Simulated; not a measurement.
Species: Md II. Configuration: [Rn] 5f13 7s1.

Method: scalar-relativistic Kohn-Sham, Slater X-alpha with alpha = 0.684, spin-unpolarised, spherical densities, finite nucleus; Fermi nuclear charge, rms radius 5.89 fm (estimated from 0.836 A^(1/3) + 0.57 fm); computed with a radial shooting solver on a logarithmic mesh with Libxc functionals.

Energy parts (eV):
| part | energy |
|---|---|
| total | -968568.47 |
| kinetic | 1189854.70 |
| electron-nucleus | -2498935.72 |
| Hartree | 355397.19 |
| exchange | -14884.64 |

Orbitals (lengths in bohr, moments of r in powers of bohr; r(max) is where P^2 peaks):
orbital  occ.  eigenvalue (eV)   <1/r>      <r>    r(max)
1s          2        -146141.0   146.6  0.01181  0.006782
2s          2        -28366.06   34.64  0.04953   0.04157
2p          6        -22707.02   27.27  0.04751   0.03660
3s          2        -7372.239   12.63   0.1281    0.1185
3p          6        -5833.932   10.60   0.1346    0.1237
3d         10        -4685.188   9.714   0.1231    0.1016
4s          2        -1977.761   5.542   0.2749    0.2627
4p          6        -1477.123   4.739   0.3004    0.2855
4d         10        -1039.632   4.273   0.3102    0.2879
4f         14        -599.6801   3.934   0.2994    0.2455
5s          2        -459.9764   2.578   0.5555    0.5327
5p          6        -298.2467   2.181   0.6315    0.5977
5d         10        -147.5192   1.832   0.7290    0.6657
6s          2         -67.8752   1.083    1.228     1.117
6p          6         -31.3886  0.8162    1.584     1.373
5f         13         -11.4423   1.246    1.086    0.8043
7s          1          -9.1195  0.3586    3.469     2.984

The highest occupied level is 7s at -9.119 eV. The electron density at the nucleus is 1.489e+07 e/bohr^3 (large components only).

The run behind this took 0.17 s (wall time) on one thread (processor not recorded).
